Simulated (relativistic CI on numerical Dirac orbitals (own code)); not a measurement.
**Hyperfine structure of Pa³³⁺, mass number 231**

Computed by Dirac-Coulomb-Breit CI, separate exchange-only KLI orbitals for each configuration, model QED (radiative potential, 1s self-energy scaled to tabulated hydrogen-like ionisation energies), unscaled Slater integrals (own radial code, finite nucleus).

Configurations in the expansion (outside the closed core [Ar] 3d10): 4s²4p⁶4d¹⁰4f¹², 4s²4p⁶4d¹⁰4f¹¹5s, 4s²4p⁶4d⁹4f¹³, 4s²4p⁶4d¹⁰4f¹⁰5s², 4s²4p⁶4d¹⁰4f¹¹5p, 4s²4p⁶4d⁸4f¹⁴, 4s²4p⁶4d¹⁰4f¹⁰5s5p, 4s²4p⁵4d¹⁰4f¹³, 4s²4p⁶4d⁹4f¹²5s, 4s²4p⁶4d¹⁰4f¹¹5f, 4s4p⁶4d¹⁰4f¹³, 4s²4p⁴4d¹⁰4f¹⁴, 4s²4p⁶4d¹⁰4f¹¹6s, 4s²4p⁶4d¹⁰4f¹¹6p, 4s²4p⁵4d⁹4f¹⁴, 4p⁶4d¹⁰4f¹⁴. Levels of other configurations are missing.

Nuclear spin I = 3/2, μ = 1.99 μN, Q = -1.72 b (tables of Stone and Pyykkö). The electronic factors are computed for point nuclear moments, without core polarisation or the Bohr-Weisskopf and QED corrections.

```
             Level   E (eV)  A (MHz)  B (MHz)
4s²4p⁶4d¹⁰4f¹² ³H6   0.0000     6812    19800
4s²4p⁶4d¹⁰4f¹² ³F4   1.5334     6845    -1920
4s²4p⁶4d¹⁰4f¹² ¹D2   6.8026     7474   -11600
4s²4p⁶4d¹⁰4f¹² ³H5  10.2099     9120    17500
4s²4p⁶4d¹⁰4f¹² ³F3  12.4671     8084    -5330
4s²4p⁶4d¹⁰4f¹² ³P2  17.3274     6876    -5160
4s²4p⁶4d¹⁰4f¹² ¹I6  19.1705     9362    38500
4s²4p⁶4d¹⁰4f¹² ³P1  20.7586     -664     5860
```

Levels with J = 0, under 50 % of one LS term, or S terms without an open s electron are left out. Small factors come from cancelling terms and can be off by tens of per cent or more.

At this charge energies of transitions that change n are usually good to better than 1 %, and those within a shell (Δn = 0) to a few per cent. Terms inside the open d or f shell come out 10 to 20 % too wide with unscaled integrals.

Problem. Give the hyperfine levels of 4s²4p⁶4d¹⁰4f¹² ³H6 relative to its centre of gravity.

Solution. With K = F(F + 1) − I(I + 1) − J(J + 1), E = AK/2 + B[¾K(K + 1) − I(I + 1)J(J + 1)]/[2I(2I − 1)J(2J − 1)]: F = 9/2: -63640, F = 11/2: -38570, F = 13/2: 2781, F = 15/2: 66270 MHz.

LS names give the leading component of a level, which can be under half, so a name can repeat, a term be missing and a line seem to break the LS rules.

The calculation behind this needed 3.2 s on one thread (processor not recorded).
